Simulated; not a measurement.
Polarisabilities and homonuclear dispersion coefficients (atomic units). Code: a radial shooting solver on a logarithmic mesh with Libxc functionals. Model: scalar-relativistic Kohn-Sham, exchange-only LDA, spin-polarised, spherical densities, finite nucleus; open shells are filled with parallel spins first (spin-orbit coupling, left out, can overturn this in heavy ions); Fermi nuclear charge, rms radius of each element as measured or else 0.836 A^(1/3) + 0.57 fm. Response by self-consistent Sternheimer equations with the Hartree and adiabatic exchange-only LDA kernel, the relativistic mass of each level held fixed and spin-orbit coupling left out. "Uncoupled" leaves out the induced potential. Quadrupole and octupole values are given only where no p, d or f shell is open.

\begin{tabular}{lrrrrrrrr}
species & configuration & alpha1 (bohr^3) & alpha1, uncoupled & alpha2 (bohr^5) & alpha3 (bohr^7) & C6 & C8 & recommended alpha1 \\ \hline
Sr & [Kr] 5s2 & 196.7 & 378.0 & 5421 & 166700 & 3147 & 444200 & 197.2 +/- 0.2 \\
Sr+ & [Kr] 5s1 & 87.55 & 113.3 & 1629 & 18360 & 740.7 & 60510 & - \\
Sr2+ & [Kr] & 6.057 & 9.624 & 18.79 & 123.0 & 30.36 & 525.0 & - \\
Sr3+ & [Ar] 3d10 4s2 4p5 & 4.571 & 7.283 & - & - & 19.12 & - & - \\
Sr4+ & [Ar] 3d10 4s2 4p4 & 3.572 & 5.706 & - & - & 12.42 & - & - \\
Sr5+ & [Ar] 3d10 4s2 4p3 & 2.870 & 4.573 & - & - & 8.221 & - & - \\
Sr6+ & [Ar] 3d10 4s2 4p2 & 2.359 & 3.787 & - & - & 5.532 & - & - \\
\end{tabular}

Recommended values: Schwerdtfeger and Nagle, table of static dipole polarisabilities (2023 update), measured or computed.

Time and hardware: 7 timed runs behind this took 0.66 to 0.83 s of wall time each (median 0.73 s), on one thread (processor not recorded).
